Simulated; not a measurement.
Consider the ligand exchange at a Zn–C bond: `[CH3][Zn][F]` + `OB(O)O` → `OB(O)[O][Zn][F]` + CH₄.

Isolated molecules relaxed with PBE0-D4/def2-TZVP; ΔE leaves out vibrations. CBS: MP2 limit from def2 TZ/QZ plus the TZ coupled-cluster correction, frozen cores. This one scheme is used for every species. Scalar relativity is left out up to krypton. Each species was taken in one conformer, which may not be the lowest.

```json
{"species": "`[CH3][Zn][F]`", "CCSD(T)/CBS(def2) energy (Eh)": "-1918.06698"}
{"species": "`OB(O)O`", "CCSD(T)/CBS(def2) energy (Eh)": "-252.29421"}
{"species": "`OB(O)[O][Zn][F]`", "CCSD(T)/CBS(def2) energy (Eh)": "-2129.91408"}
{"species": "CH₄", "CCSD(T)/CBS(def2) energy (Eh)": "-40.46206"}
```

(1) Work out ΔE.

Largest T1 diagnostic among the species: 0.016.

Results:

(1) ΔE = (-2129.91408) + (-40.46206) − (-1918.06698) − (-252.29421) = -0.01495 Eh = -9.4 kcal/mol.

From PBE to PBE0 (25 % exact exchange), in def2-TZVPP and without D4, ΔE moves by −0.9 kcal/mol. In def2-TZVPP, CCSD(T) changes the Hartree–Fock value by +2.9 kcal/mol (the triples alone add +0.2 kcal/mol) and MP2 by +3.8 kcal/mol.

Wall-clock times of runs on species here (5 to 8 atoms): PBE0-D4/def2-TZVPP single point (4 runs), 0.25 to 4 s each; PBE0-D4/def2-TZVP vibrational analysis (3 runs), 1.7 s to 2.6 min each. They ran on 2 to 4 threads of various AMD EPYC, Arm Neoverse and Intel Xeon processors (where recorded). Some hosts were shared with other jobs. The program was a development build.
